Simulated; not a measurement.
Reactions of CH4ClGa (`[CH3][GaH][Cl]`).

Isolated molecules relaxed with PBE0-D4/def2-TZVP; ΔE leaves out vibrations. CBS: MP2 limit from def2 TZ/QZ plus the TZ coupled-cluster correction, frozen cores. This one scheme is used for every species. DFT in def2-TZVPP. For Ga, Se outer-core shells are correlated without core-valence functions, which leaves a few kJ/mol of doubt a bond. Scalar relativity is left out up to krypton. Each species was taken in one conformer, which may not be the lowest.

```csv
reaction,PBE-D4 (kJ/mol),ωB97X-V (kJ/mol)
`[CH3][GaH][Cl]` + H₂ → `[Cl][GaH2]` + CH₄,-26,-31
`[CH3][GaH][Cl]` + `NCN` → `NC[NH][GaH][Cl]` + CH₄,-61,-62
`[CH3][GaH][Cl]` + `[SiH3][SeH]` → `[SiH3][Se][GaH][Cl]` + CH₄,-122,-118
`[CH3][GaH][Cl]` + `[CH3][Zn][F]` → `C[CH2][Zn][F]` + `[Cl][GaH2]`,58,57
`[CH3][GaH][Cl]` + `CB(N)Cl` → `CNB(C)Cl` + `[Cl][GaH2]`,70,68
`[CH3][GaH][Cl]` + `N=C=O` → `O=C=[N][GaH][Cl]` + CH₄,-83,-94
`[CH3][GaH][Cl]` + `C=N` → `C=[N][GaH][CH3]` + HCl,101,110
`[CH3][GaH][Cl]` + `C=C` → `C=[CH][GaH][Cl]` + CH₄,-12,-11
`[CH3][GaH][Cl]` + BH₃ → `[BH2][GaH][CH3]` + HCl,135,151
`[CH3][GaH][Cl]` + H–F → `[F][GaH][Cl]` + CH₄,-96,-104
```

Task: Give the CCSD(T)/CBS values in the same order. (An estimate is asked.)

Result: Computed: -23, -65, -122, 63, 76, -92, 106, -11, 147, -90 kJ/mol.

Largest T1 diagnostic: 0.018, for `N=C=O`.

Wall-clock times of runs on species here (2 to 12 atoms): PBE-D4/def2-TZVPP single point (23 runs), 0.1 to 4.3 s each on 2 to 4 threads; PBE0-D4/def2-TZVP vibrational analysis (21 runs), 0.15 s to 4.6 min each on 2 to 4 threads, plus one NVIDIA H100 GPU for one of the runs. They ran on various AMD EPYC, Arm Neoverse and Intel Xeon processors (where recorded). Some hosts and some GPUs were shared, and the program was a development build.
